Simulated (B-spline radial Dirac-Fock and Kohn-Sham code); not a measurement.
Ionisation of each subshell: Dy³⁺

System: the Dy³⁺ ion, 1s2 2s2 2p6 3s2 3p6 3d10 4s2 4p6 4d10 4f9 5s2 5p6, inside a Watson sphere of charge -3 and radius 2.7 Å (a model of the Madelung potential; inside it an electron's potential energy is raised by 16.0 eV); nuclear rms radius 5.2218 fm (A = 164).

The run's input, task.json:

```json
{"items": [{
  "Z": 66,
  "q": 3,
  "cfg": [[1, 0, 2], [2, 0, 2], [2, 1, 6], [3, 0, 2], [3, 1, 6], [3, 2, 10], [4, 0, 2], [4, 1, 6], [4, 2, 10], [4, 3, 9], [5, 0, 2], [5, 1, 6]],
  "A": 164,
  "rrms": 5.2218,
  "watson": [-3, 2.7],
  "do": ["binding"]
}]}
```

Run with: `python xray_run.py task.json out`

These are calculated numbers from a B-spline atomic structure program; the model is relaxed Dirac-Fock hole states (ΔSCF) with Breit and QED corrections and a finite nucleus. No correlation. Energies are counted from the vacuum level.

All terms are in eV, carry their sign (relaxation lowers the binding energy) and add up to the binding energy; ⟨r⟩ is the mean radius of the orbital in the initial state.

```csv
subshell,−ε (Koopmans),relaxation,Gaunt,retardation,self-energy,vacuum polarisation,binding energy,⟨r⟩ (bohr)
K,54125.7,-79.42,-172.33,15.14,-98.05,16.51,53807.5,0.021
L1,9149.1,-45.86,-17.87,1.20,-13.36,2.10,9075.3,0.089
L2,8680.7,-49.96,-31.10,3.42,0.31,0.03,8603.4,0.074
L3,7878.4,-47.68,-21.85,4.40,-0.78,-0.09,7812.4,0.081
M1,2103.1,-24.57,-3.01,0.16,-2.98,0.45,2073.2,0.233
M2,1898.9,-25.36,-5.47,0.54,0.02,0.01,1868.7,0.223
M3,1729.2,-24.26,-3.62,0.78,-0.18,-0.02,1701.9,0.237
M4,1383.0,-26.48,-2.17,0.17,0.23,-0.02,1354.7,0.209
M5,1346.4,-26.06,-1.38,0.18,0.13,-0.02,1319.2,0.214
N1,455.1,-9.60,-0.59,0.03,-0.69,0.11,444.3,0.530
N2,372.8,-9.31,-1.08,0.11,0.02,0.00,362.5,0.541
N3,334.4,-8.56,-0.66,0.16,-0.03,-0.01,325.3,0.570
N4,197.7,-7.95,-0.25,0.02,0.05,-0.01,189.6,0.603
N5,190.6,-7.69,-0.10,0.02,0.03,-0.01,182.9,0.614
"N6,7",29.96,-5.51,0.14,-0.02,0.03,0.00,24.59,0.788
O1,73.57,-1.16,-0.08,0.00,-0.11,0.02,72.24,1.297
O2,47.91,-0.99,-0.13,0.01,0.01,0.00,46.82,1.433
O3,42.47,-0.82,-0.07,0.02,0.00,0.00,41.60,1.518
```

For the deepest level, K (1s), the Breit terms make up -0.292 % of the binding energy, QED -0.152 % and orbital relaxation -0.148 %.

Spin-orbit splittings: 2p 790.9 eV, 3p 166.8 eV, 3d 35.51 eV, 4p 37.19 eV, 4d 6.70 eV, 5p 5.22 eV.
